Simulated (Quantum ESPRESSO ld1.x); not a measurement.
All-electron atom: Ra+ in [Rn] 6d1 (not the ground configuration).

All-electron calculation, scalar-relativistic Kohn-Sham, LDA (Slater exchange, Perdew-Zunger correlation), spin-polarised, spherical densities, point nucleus; open shells are filled with parallel spins first. Program: ld1.x of Quantum ESPRESSO 7.5.

Energy parts (hartree):
total: -24961.276
kinetic: 28873.371
electron-nucleus: -62797.381
Hartree: 9386.229
exchange-correlation: -423.496

Orbitals (lengths in bohr, moments of r in powers of bohr; <r^-3> diverges for s and p1/2; r(90%) holds 90 % of the orbital's charge):
orbital,occ.,eigenvalue (hartree),<1/r>,r(90%),<r^-3>
1s down,1,-3828.18,113.7,0.0268,-
1s up,1,-3828.18,113.7,0.0268,-
2s up,1,-703.720,26.75,0.0954,-
2s down,1,-703.720,26.75,0.0954,-
2p up,3,-592.922,22.82,0.0922,39410
2p down,3,-592.922,22.82,0.0922,39410
3s up,1,-174.679,9.887,0.232,-
3s down,1,-174.679,9.887,0.232,-
3p up,3,-143.573,8.769,0.241,9392
3p down,3,-143.572,8.769,0.241,9392
3d up,5,-114.755,8.179,0.226,1084
3d down,5,-114.755,8.179,0.226,1084
4s up,1,-42.9565,4.297,0.492,-
4s down,1,-42.9562,4.297,0.492,-
4p up,3,-32.7813,3.814,0.533,2409
4p down,3,-32.7810,3.814,0.533,2409
4d up,5,-21.9341,3.443,0.570,250.6
4d down,5,-21.9338,3.443,0.570,250.6
4f up,7,-10.2015,3.087,0.606,54.35
4f down,7,-10.2011,3.087,0.606,54.35
5s up,1,-9.08980,1.897,1.03,-
5s down,1,-9.08893,1.897,1.03,-
5p up,3,-6.04120,1.636,1.18,531.1
5p down,3,-6.04035,1.636,1.18,531.0
5d up,5,-2.72034,1.323,1.46,42.54
5d down,5,-2.71943,1.323,1.46,42.55
6s up,1,-1.46908,0.7805,2.39,-
6s down,1,-1.46452,0.7824,2.38,-
6p up,3,-0.79258,0.6116,3.05,75.02
6p down,3,-0.78354,0.6150,3.03,76.09
6d up,1,-0.21720,0.3473,5.57,2.407
6d down,0,-0.20008,0.3482,5.63,2.456

The highest occupied level is 6d up at -5.910 eV. Spin moment in Bohr magnetons: 1. Summed over all electrons, <r^2> = 74.25 bohr^2, which gives a Langevin (diamagnetic) susceptibility term of -58.8 x 10^-6 cm^3/mol.

Run on one thread of a shared host, so times are rough (Intel(R) Xeon(R) Processor @ 2.60GHz): 0.97 s of CPU time, 1 s wall, 26 iterations on 2137 mesh points.
